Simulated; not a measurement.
Reaction (ligand exchange at a W–Cl bond): `C[O][W](=[O])(=[O])[Cl]` + NH₃ → `C[O][W]([NH2])(=[O])=[O]` + HCl

Program: an electronic-structure code. Geometries: PBE0-D4/def2-TZVP. ΔE: electronic, gas phase. CBS: MP2 limit from def2 TZ/QZ plus the TZ coupled-cluster correction, frozen cores. This one scheme is used for every species. DFT in def2-TZVPP. B3LYP here is the variant with VWN-RPA as its local correlation; programs differ in this. HSE06 is defined as in plane-wave codes. def2 core potentials past Kr. For W outer-core shells are correlated without core-valence functions, which leaves a few kJ/mol of doubt a bond. Each species was taken in one conformer, which may not be the lowest.

```tsv
level	ΔE (kJ/mol)	difference from CCSD(T)/CBS
LDA (SPW92)	50.9	-6.2
PBE-D4	58.6	1.5
revPBE-D4	58.1	1.0
BLYP-D4	56.5	-0.6
r2SCAN-D4	60.9	3.8
B97M-V	65.4	8.3
PBE0-D4	57.7	0.6
r2SCANh-D4	60.1	3.0
r2SCAN0-D4	58.8	1.7
HSE06-D4	58.1	1.0
BHLYP-D4	55.9	-1.2
CAM-B3LYP-D4	51.3	-5.8
ωB97X-V	53.4	-3.7
ωB97M-V	54.0	-3.1
B2PLYP	62.1	5.0
PBE-QIDH	62.6	5.5
PBE	59.2	2.1
revPBE	61.5	4.4
r2SCAN	61.2	4.1
PBE0	58.1	1.0
B3LYP	56.8	-0.3
r2SCANh	60.3	3.2
r2SCAN0	59.0	1.9
HSE06	58.4	1.3
BHLYP	55.2	-1.9
CAM-B3LYP	51.5	-5.6
LC-ωPBE	51.0	-6.1
RPA@PBE/def2-TZVPP	52.3	-4.8
HF/def2-SVP	51.0	-6.1
MP2/def2-SVP	64.4	7.3
CCSD/def2-SVP	48.8	-8.3
CCSD(T)/def2-SVP	51.5	-5.6
MP2/def2-TZVPP	69.5	12.4
SCS-MP2/def2-TZVPP	65.2	8.1
CCSD/def2-TZVPP	51.4	-5.7
CCSD(T)/def2-TZVPP	55.2	-1.9
MP2/def2-QZVPP	70.9	13.8
SCS-MP2/def2-QZVPP	66.6	9.5
MP2/CBS(def2)	71.4	14.3
CCSD/CBS(def2)	53.3	-3.8
CCSD(T)/CBS	57.1	0
```

Largest T1 diagnostic among the species: 0.022, so the coupled-cluster value is less sure than usual.

Leaving LDA and LC-ωPBE aside and taking each functional with its dispersion term where it has one, the values spread over 14.2 kJ/mol, from CAM-B3LYP-D4 to B97M-V. LDA lies −8.3 kJ/mol from PBE without D4. At CCSD(T), def2-SVP lies −5.6 kJ/mol from the extrapolated value and def2-TZVPP −1.9 kJ/mol.

CCSD(T)/CBS has its own doubt, a few kJ/mol and more with outer-core shells, so smaller differences from it don't rank the levels.

Wall times of runs on species here (2 to 11 atoms): BLYP-D4/def2-TZVPP single point (4 runs), 0.2 to 2.6 s each on 2 to 4 threads; CAM-B3LYP-D4/def2-TZVPP single point (4 runs), 0.25 to 4.2 s each on 2 to 4 threads; LC-wPBE/def2-TZVPP single point (3 runs), 0.75 to 3.2 s each on 2 to 4 threads; B97M-V/def2-TZVPP single point (4 runs), 0.7 to 13 s each on 2 to 4 threads; CCSD(T)/def2-QZVPP single point (2 runs), 0.95 to 10 s each on 2 threads; CCSD(T)/def2-TZVPP single point (4 runs), 0.25 s to 7.4 min each on 2 to 4 threads. They ran on various AMD EPYC, Arm Neoverse and Intel Xeon processors (where recorded). Some hosts were shared, and the program was a development build.
